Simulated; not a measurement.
**Reading a saddle point**

A first-order saddle point of GaH$_{5}$SO, closed shell, PBE0-D4/def2-TZVP, with one imaginary mode of 538i cm⁻¹:

```xyz
8
angstrom
Ga -0.9346 -0.1671 -0.3227
S 1.0503 1.3738 -0.4411
H -0.9238 -0.9983 -1.6408
H -2.0951 0.6568 0.3249
H 1.0338 0.2763 0.5510
O 0.2426 -0.8999 0.9874
H 1.7041 0.6337 -1.3514
H -0.0773 -0.8753 1.8926
```

Program: an electronic-structure code. Basis: def2-TZVPP and def2-QZVPP. Cores are frozen in the correlated methods. Filled d shells of the heavier atoms are correlated. The def2 sets are not built for correlating such inner shells, so the correlated values are less sure here. Extrapolation: Hartree–Fock as exp(−7.88 √X), correlation as X^−2.97.

Q: Which contacts change along the imaginary mode, and what lies on either side? (A judgement: the text doesn't fix the answer.)

A: Computed: The step is GaH₃S ([SH][GaH2]) + H₂O → GaH₃O ([OH][GaH2]) + H₂S (still joined by a long Ga–S bond), with the molecules in contact on both sides. Shortening one way: Ga1–O6, S2–H5; lengthening the same way: Ga1–S2, H5–O6.
```
  pair  one side (Å)  saddle (Å)  other side (Å)
Ga1–O6          2.18        1.91            1.82
 S2–H5          2.60        1.48            1.35
Ga1–S2          2.26        2.52            2.68
 H5–O6          0.97        1.48            2.55
```

Q: Which side is lower, and how far does the saddle lie above each? (An estimate is asked for; the value comes from the calculation.)

A: Computed: The side with Ga1–S2, H5–O6 short is lower by 13.97 kcal/mol; the saddle lies 18.99 kcal/mol above it and 5.02 kcal/mol above the other (CCSD(T) at an estimated basis limit (MP2 extrapolated from triple and quadruple zeta, plus CCSD(T) − MP2 in triple zeta); electronic energies).

No T1 diagnostic of these runs exceeds 0.014.

Labels in which every atom is bracketed show which atoms are joined, not bond orders.

For scale, one of the runs: CCSD(T)/def2-TZVPP, 191 basis functions, launched by `dft run in.yaml --threads 4 --pin off --events-out ev --progress --plain --max-ram 9574MiB`. The run took 78 s on 4 CPU threads of an Intel Xeon (shared host), with 2 GiB of host memory at its peak.
